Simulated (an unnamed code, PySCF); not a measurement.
This unnamed-code input computes a PBE/def2-TZVPD energy:

Unnamed-code input:
```yaml
crystal:
  periodic: [false, false, false]
  atoms:
    - {symbol: N, position_ang: [-0.01619470, -0.00762807, -1.89004717]}
    - {symbol: H, position_ang: [0.92908906, 0.00565600, -2.25613820]}
    - {symbol: H, position_ang: [-0.50621993, 0.80488266, -2.24706549]}
    - {symbol: H, position_ang: [-0.48065327, -0.83775629, -2.24065501]}
    - {symbol: Cl, position_ang: [0.01014705, 0.00477949, 1.18424016]}
    - {symbol: H, position_ang: [-0.00135290, -0.00063725, -0.15789378]}
basis:
  gaussian:
    orbitals: def2-TZVPD
hamiltonian:
  xc: {name: PBE}
output: {forces: true}
```

**Question.** Write an input for the same energy in PySCF and say what it gives.

**Answer.** 
```python
from pyscf import gto, scf, dft

mol = gto.M(
    atom='''
    N    -0.01619470   -0.00762807   -1.89004717
    H     0.92908906    0.00565600   -2.25613820
    H    -0.50621993    0.80488266   -2.24706549
    H    -0.48065327   -0.83775629   -2.24065501
    Cl    0.01014705    0.00477949    1.18424016
    H    -0.00135290   -0.00063725   -0.15789378
    ''',
    basis='def2-tzvpd',
    charge=0,
    spin=0,
    verbose=4,
)

mf = dft.RKS(mol, xc='pbe').density_fit(auxbasis='def2-universal-jkfit')
mf.grids.level = 3
mf.conv_tol = 1e-9
mf.max_cycle = 100
mf.max_memory = 1500
mf.kernel()
if not mf.converged:
    mf = mf.newton()
    mf.kernel(mf.make_rdm1())
mf.analyze()
```
It gives -517.15599 Eh, and the unnamed code -517.15592 Eh, a difference of 0.07 mEh, from the treatment of integrals and grids.
